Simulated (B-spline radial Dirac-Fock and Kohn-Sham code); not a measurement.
**Form factor and incoherent scattering function of Fr⁴⁰⁺**

System: francium as Fr⁴⁰⁺ in the configuration [Kr] 4d10 4f1.

Calculated with an atomic code on a B-spline grid, using configuration-average Dirac-Fock orbitals. f₀ is the Fourier transform of the spherical electron density, S the Waller-Hartree incoherent function, and s = sin θ/λ.

```
s (Å⁻¹)      f₀       S
      0  47.000   0.000
   0.05  46.943   0.046
    0.1  46.772   0.182
   0.15  46.490   0.405
    0.2  46.100   0.713
   0.25  45.605   1.100
    0.3  45.012   1.558
   0.35  44.327   2.081
    0.4  43.557   2.661
   0.45  42.710   3.288
    0.5  41.795   3.956
    0.6  39.797   5.377
    0.7  37.638   6.865
    0.8  35.392   8.370
    0.9  33.128   9.858
      1  30.908  11.307
    1.1  28.784  12.706
    1.2  26.793  14.051
    1.4  23.306  16.591
    1.6  20.524  18.945
    1.8  18.389  21.121
      2  16.763  23.110
    2.5  13.955  27.217
      3  11.744  30.253
    3.5   9.701  32.581
      4   7.966  34.465
      5   5.769  37.382
      6   4.755  39.530
```

f₀ starts at the number of electrons, 47, and has fallen to half at s ≈ 1.39 Å⁻¹. The sum of ⟨r²⟩ over the electrons is 3.100 bohr².
